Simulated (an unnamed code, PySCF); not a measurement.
Isomers of C2H4BN. Gas-phase values, no solvent. One relaxed conformer stands for each flexible species; it need not be the lowest. Strings in code marks are SMILES.

Quantity: vertical ionisation energy (energy after one electron is removed minus that of the parent at the parent's geometry), in eV. The restricted reference of `[H]/B=C/N=C` is unstable towards unrestricted orbitals.

Level 1: frozen-core CCSD(T)/cc-pVTZ // CAM-B3LYP-D3(BJ)/def2-TZVP (unnamed code)
Level 2: PBE-D3(BJ)/def2-TZVP // CAM-B3LYP-D3(BJ)/def2-TZVP (PySCF)
Level 3: PBE/6-31G* // CAM-B3LYP-D3(BJ)/def2-TZVP (PySCF)
Level 4: minus the HOMO energy of HF/6-31G* // CAM-B3LYP-D3(BJ)/def2-TZVP (PySCF)

```csv
species,level 2,level 3,level 4
`BNC#C`,9.54,9.31,9.60
`B=NC=C`,9.06,8.86,8.83
`[H]/B=C/N=C`,8.65,8.46,8.16
```

Problem. What does level 1 give for each, and how far do the other levels lie from it on average?

Solution. 
- `BNC#C`: 9.69
- `B=NC=C`: 9.24
- `[H]/B=C/N=C`: 8.71
Mean absolute difference from level 1, which has limits of its own, over these rows (drawn at random from the members that have all these levels): level 2 0.130 eV, level 3 0.337 eV, level 4 0.350 eV.
